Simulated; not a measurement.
`[CH3][Hf]([F])([F])[F]` and `[OH][Hf]([F])([F])[F]` differ in one atom or group.

PBE0-D4/def2-TZVP geometries, multiplicity 1. Each molecule was computed in one conformer, which needn't be the lowest.

Elements past krypton have def2 core potentials.

| property | `[CH3][Hf]([F])([F])[F]` |
| --- | --- |
| HOMO energy (PBE0/def2-TZVPP) / eV | -8.51 |
| HOMO energy (B3LYP/def2-TZVPP) / eV | -8.28 |
| ideal-gas entropy at 298 K and 1 bar (rigid rotor, harmonic PBE0-D4/def2-TZVP) / J/(mol·K) | 367 |
| LUMO energy (PBE/def2-TZVPP) / eV | -1.55 |
| HOMO–LUMO gap (B3LYP/def2-TZVPP) / eV | 7.39 |
| LUMO energy (B3LYP/def2-TZVPP) / eV | -0.89 |

What does the change do to each property? (Best estimate.)

The program gave:
```json
{"property": "HOMO energy (PBE0/def2-TZVPP) / eV", "`[OH][Hf]([F])([F])[F]`": "-10.24", "shift": "-1.73"}
{"property": "HOMO energy (B3LYP/def2-TZVPP) / eV", "`[OH][Hf]([F])([F])[F]`": "-9.97", "shift": "-1.69"}
{"property": "ideal-gas entropy at 298 K and 1 bar (rigid rotor, harmonic PBE0-D4/def2-TZVP) / J/(mol·K)", "`[OH][Hf]([F])([F])[F]`": "356", "shift": "-11"}
{"property": "LUMO energy (PBE/def2-TZVPP) / eV", "`[OH][Hf]([F])([F])[F]`": "-1.31", "shift": "0.24"}
{"property": "HOMO–LUMO gap (B3LYP/def2-TZVPP) / eV", "`[OH][Hf]([F])([F])[F]`": "9.00", "shift": "1.61"}
{"property": "LUMO energy (B3LYP/def2-TZVPP) / eV", "`[OH][Hf]([F])([F])[F]`": "-0.96", "shift": "-0.07"}
```

The zero-point energy changes by -58.0 kJ/mol with -6 modes.

B3LYP here is the variant with VWN-RPA as its local correlation; programs differ in this.

Positive LUMOs are unbound, so they and the gaps depend on the basis.

Wall-clock times of runs on species here (6 to 8 atoms): PBE0-D4/def2-TZVPP single point (2 runs), 1.2 to 1.9 s each; PBE0-D4/def2-TZVP relaxation (2 runs), 7.5 to 16 s each; PBE0-D4/def2-TZVP vibrational analysis (2 runs), 41 to 71 s each. They ran on 4 threads of Arm Neoverse V2 or Intel Xeon at 2.6 GHz. The hosts were shared, so the times are rough. The program was a development build.
